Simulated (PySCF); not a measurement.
A survey of 29Si NMR shifts

PySCF calculation with shieldings: GIAO PBE0/pcSseg-1 and geometry from GFN2-xTB; gas phase, non-relativistic Hamiltonian, single conformer, fast rotation and ring inversion assumed for equivalent nuclei.

Shieldings were converted by a linear fit to measured shifts: 29Si: δ = 279.94 − 0.822σ (rms 8.9 ppm, 72 shifts, 25.8 ppm with the 6 outliers that the fit left out vs TMS, solution or neat liquid). A few per cent of atoms miss by over 2 rms, more outside the fitted compound classes.

(1) Give the 29Si shifts of `CC#C[Si@@H](F)[C@H](C)CC`, `C#C[SiH2]C(F)(Cl)Cl`, `F[C@@H]1C=C1[SiH](Cl)Cl`.

(2) Order these by 29Si shift, lowest first.
A. C#CC[C@H](CCC#N)N[SiH3]
B. C=C[Si@@H]1CC[C@@H]1[C@@H](C)F
C. C#C[Si@H](F)C(Cl)Cl

Answers

(1) 
| compound | environment | δ (ppm) |
| --- | --- | --- |
| CC#C[Si@@H](F)[C@H](C)CC | silicon bonded to 2 C, F, H | -17.5 |
| C#C[SiH2]C(F)(Cl)Cl | silicon bonded to 2 C, 2 H | -50.5 |
| F[C@@H]1C=C1[SiH](Cl)Cl | silicon bonded to C, 2 Cl, H | -12.8 |

(2) A (-53.2 ppm, silicon bonded to N, 3 H), C (-33.3 ppm, silicon bonded to 2 C, F, H), B (-12.9 ppm, silicon bonded to 3 C, H, in a 4-membered ring).

Time and hardware: 6 timed runs behind this (PBE0/pcSseg-1 NMR shielding; inputs of 10 to 22 atoms) took 32 s to 2.1 min of wall time each (median 64 s), on one thread of Arm Neoverse N1. The hosts were shared with other jobs, which can slow a run.
